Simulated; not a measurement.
Valence configurations of Bh (all share [Rn]). Method: scalar-relativistic Kohn-Sham, r2SCAN, spin-polarised, spherical densities, finite nucleus; open shells are filled with parallel spins first (spin-orbit coupling, left out, can overturn this in heavy ions); meta-GGA in the generalised Kohn-Sham scheme; Fermi nuclear charge, rms radius 5.97 fm (estimated from 0.836 A^(1/3) + 0.57 fm); computed with a radial shooting solver on a logarithmic mesh with Libxc functionals. Energies are relative to 5f14 6d5 7s2; eigenvalues in eV for spin up.

valence	E (eV)	moment (Bohr magnetons)	e(5f)	e(6d)	e(7p)	e(7s)
5f14 6d5 7s2	0.000	5	-36.626	-5.704	-	-8.481
5f14 6d4.5 7s2 7p0.5	2.442	5	-38.550	-7.032	-1.866	-9.490
5f14 6d4 7s2 7p1	5.171	5	-40.426	-8.272	-2.527	-10.422
5f14 6d6 7s1	3.350	5	-35.377	-4.918	-	-8.230
5f13 6d6 7s2	36.018	5	-42.948	-6.556	-	-8.600
5f13 6d5 7s2 7p1	38.741	7	-46.637	-9.634	-2.550	-10.911
5f14 6d5 7s1 7p1	3.727	7	-38.472	-7.503	-2.440	-10.188
5f13 6d7 7s1	38.703	5	-41.434	-5.575	-	-8.269
5f14 6d5 7p2	11.539	7	-40.414	-9.006	-3.329	-
5f12 6d7 7s2	75.919	5	-49.190	-7.299	-	-8.621

NIST lists [Rn] 5f14 6d5 7s2 as the ground configuration; this level of theory agrees among the configurations tried. The energies are those of spherical high-spin densities, not of single terms.

Cost: 10 timed runs behind this needed 0.41 to 0.47 s of wall time each (median 0.45 s), on one thread (processor not recorded).
